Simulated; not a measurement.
Reaction (ligand exchange at a Ga–S bond): `[CH3][Ga]([SiH3])[SH]` + H–F → `[CH3][Ga]([F])[SiH3]` + H₂S

Calculated with an electronic-structure code (gas phase, PBE0-D4/def2-TZVP geometries, no zero-point term in ΔE). CCSD(T)/CBS adds triple-zeta CCSD(T) − MP2 to the extrapolated MP2 energy (def2 sets, frozen cores). This one scheme is used for every species. Functionals use def2-TZVPP. For Ga outer-core shells are correlated without core-valence functions, which leaves a few kJ/mol of doubt a bond. Scalar relativity is left out up to krypton. Each species was taken in one conformer, which may not be the lowest.

| level | ΔE (kcal/mol) |
| --- | --- |
| PBE-D4 | 0.9 |
| PBE0-D4 | 1.9 |
| r2SCAN | -0.8 |
| MP2/def2-TZVPP | 1.9 |
| CCSD/def2-TZVPP | -0.1 |
| CCSD(T)/def2-TZVPP | 0.6 |
| SCS-MP2/def2-QZVPP | 0.0 |
| MP2/CBS(def2) | 2.9 |

What does CCSD(T)/CBS give? (An estimate is asked.)

The program gave: +1.6 kcal/mol. The listed levels differ from it by -0.7, 0.3, -2.4, 0.3, -1.7, -1.0, -1.6, 1.3 kcal/mol.

Largest T1 diagnostic among the species: 0.014.

From PBE to PBE0 (25 % exact exchange), in def2-TZVPP and without D4, ΔE moves by +1.1 kcal/mol. In def2-TZVPP, CCSD(T) changes the Hartree–Fock value by +4.2 kcal/mol (the triples alone add +0.7 kcal/mol) and MP2 changes it by +5.5 kcal/mol. The D4 term adds +2.2 kcal/mol with B3LYP and +1.2 kcal/mol with PBE0; it sums over pairs of atoms, weighted by their polarisabilities, and B3LYP, whose exchange is more repulsive, gets the larger term.

B3LYP here is the variant with VWN-RPA as its local correlation; programs differ in this.

CCSD(T)/CBS has its own doubt, a few kJ/mol and more with outer-core shells, so smaller differences from it don't rank the levels.

Wall times of runs on species here (2 to 11 atoms): PBE-D4/def2-TZVPP single point (4 runs), 0.2 to 2.8 s each; PBE0-D4/def2-TZVP vibrational analysis (3 runs), 1.2 s to 2.2 min each; PBE0-D4/def2-TZVP relaxation (4 runs), 0.6 to 46 s each; CCSD(T)/def2-TZVPP single point (4 runs), 0.25 s to 2.5 min each. They ran on 2 to 4 threads of Arm Neoverse V2 (where recorded). Some hosts were shared, so the times are rough. The program was a development build.
